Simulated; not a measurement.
A set of 12 reactions (group exchange), with CCSD(T)/CBS values in kJ/mol:

| reaction | ΔE |
| --- | --- |
| `[NH2][Al]([NH2])[Cl]` + `FC[SiH2][SiH3]` → `[NH2][Al]([NH2])[SiH2][SiH3]` + `FCCl` | 183.0 |
| `COBO` + `CC(O)(O)O` → `CBOC` + `OC(O)(O)O` | 117.1 |
| `C=C(Cl)[SeH]` + `CO[SiH](C)F` → `CO[Si](C)(F)[SeH]` + `C=CCl` | -110.1 |
| `[SiH3]BCS[SiH3]` + `NC=O` → `O=CB[SiH3]` + `NCS[SiH3]` | 121.0 |
| `[SiH3][S][GeH3]` + `OCC(F)(F)F` → `F[C](F)(F)[GeH3]` + `OCS[SiH3]` | 121.2 |
| `CC[Se][SiH2]C` + `BCOC` → `B[Se][SiH2]C` + `CCCOC` | -106.5 |
| `FCO[SiH2][SeH]` + `C1=NC1` → `FCO[SiH3]` + `[SeH]C1=NC1` | 95.6 |
| `O[CH2][GeH3]` + `[CH3][SbH2]` → `[CH3][SbH][CH2]O` + GeH₄ | 1.0 |
| `C[CH2][SnH3]` + `[CH3][AlH][SiH3]` → `[CH3][AlH][SiH2][SnH3]` + `CC` | -64.8 |
| `[F][GeH]([F])[GeH3]` + `[CH2]1[CH2][GaH]1` → `[GeH3][CH]1[CH2][GaH]1` + `[F][GeH2][F]` | -18.5 |
| `OB(S)[SiH2][SiH3]` + `BS[SiH3]` → `BS[SiH2][SiH2][SiH3]` + `OBS` | -25.5 |
| `O[BH][SnH2][F]` + `C#CC` → `C#CBO` + `[CH3][SnH2][F]` | -58.1 |

Isolated molecules relaxed with PBE0-D4/def2-TZVP; ΔE leaves out vibrations. CCSD(T)/CBS is the MP2 limit (def2-TZVPP, def2-QZVPP) plus CCSD(T) − MP2 in def2-TZVPP, frozen cores. This one scheme is used for every species. DFT in def2-TZVPP. B3LYP here is the variant with VWN-RPA as its local correlation; programs differ in this. Elements past krypton have def2 core potentials. For Ga, Ge, Sb, Se, Sn outer-core shells are correlated without core-valence functions, which leaves a few kJ/mol of doubt a bond. Scalar relativity is left out up to krypton. One conformer a species, not always the lowest.

(1) Give the mean, mean absolute and largest difference (level minus CCSD(T)/CBS, kJ/mol) for: r2SCAN-D4, PBE0-D4, B3LYP-D4, ωB97X-V, ωB97M-V, B2PLYP, PBE, PBE0, HF/def2-TZVPP, MP2/def2-TZVPP, SCS-MP2/def2-QZVPP, HF/CBS(def2), MP2/CBS(def2), CCSD/CBS(def2). (Estimate.)

The largest T1 diagnostic in the set is 0.021, for `O=CB[SiH3]` (customary mark 0.02).

CCSD(T)/CBS is a level of theory with its own doubt, and the functionals carry their triple-zeta basis error, so these figures describe this set and don't rank the functionals.

Answers

(1) The program gave:
| level | mean | mean absolute | largest |
| --- | --- | --- | --- |
| r2SCAN-D4 | -0.7 | 4.7 | -8.6 |
| PBE0-D4 | -0.6 | 7.1 | -15.1 |
| B3LYP-D4 | -0.9 | 5.1 | -10.5 |
| ωB97X-V | 3.1 | 6.0 | 26.5 |
| ωB97M-V | 2.2 | 3.9 | 7.8 |
| B2PLYP | 1.0 | 3.8 | -10.9 |
| PBE | -3.6 | 9.0 | -24.7 |
| PBE0 | 0.1 | 7.2 | 16.6 |
| HF/def2-TZVPP | 6.8 | 10.6 | 22.4 |
| MP2/def2-TZVPP | 2.8 | 5.0 | 14.9 |
| SCS-MP2/def2-QZVPP | 2.7 | 4.8 | 10.1 |
| HF/CBS(def2) | 6.9 | 10.6 | 21.4 |
| MP2/CBS(def2) | 2.3 | 3.5 | 9.0 |
| CCSD/CBS(def2) | 2.0 | 2.5 | 7.7 |

Wall-clock times of runs on species here (5 to 15 atoms): PBE0-D4/def2-TZVPP single point (48 runs), 0.3 to 8.5 s each on 2 to 4 threads, plus one NVIDIA H100 GPU for 2 of the runs; B97M-V/def2-TZVPP single point (38 runs), 0.85 to 16 s each on 2 to 4 threads; PBE0-D4/def2-TZVP relaxation (47 runs), 1.9 s to 2.1 min each on 2 to 4 threads, plus one NVIDIA H100 GPU for 3 of the runs; PBE0-D4/def2-TZVP vibrational analysis (38 runs), 7 s to 5.1 min each on 2 to 4 threads, plus one NVIDIA H100 GPU for one of the runs. They ran on various AMD EPYC, Arm Neoverse and Intel Xeon processors (where recorded). Some hosts and some GPUs were shared, and the program was a development build.
